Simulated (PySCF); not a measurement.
The PySCF input:
```python
from pyscf import gto, scf, dft, solvent

mol = gto.M(
    atom='''
N    -1.077855    0.313351    0.414143
C     0.389701    0.286506    0.198132
O     0.924193   -0.656649   -0.524472
H    -1.356933   -0.666037    0.485265
H    -1.568101    0.665629   -0.426595
H     0.738272    1.341112    0.049314
''',
    basis='def2-svp',
    charge=-1,
    spin=1,
    verbose=4,
)

mf = dft.UKS(mol)
mf.xc = 'pbe0'
mf = mf.PCM()
mf.with_solvent.method = 'SS(V)PE'
mf.with_solvent.eps = 46.826
mf.kernel()
mf.analyze()
```

### Question
What number of basis functions does PBE0/def2-SVP, SS(V)PE(dimethylsulfoxide) in PySCF give?

### Answer
57

### Question
Give the <S^2> at the level PBE0/def2-SVP, SS(V)PE(dimethylsulfoxide).

### Answer
0.753

### Question
Estimate the HOMO energy that PBE0/def2-SVP, SS(V)PE(dimethylsulfoxide) returns for this input.

### Answer
-2.00 eV

These values belong to the state on which the SCF converged, which isn't shown to be the lowest.
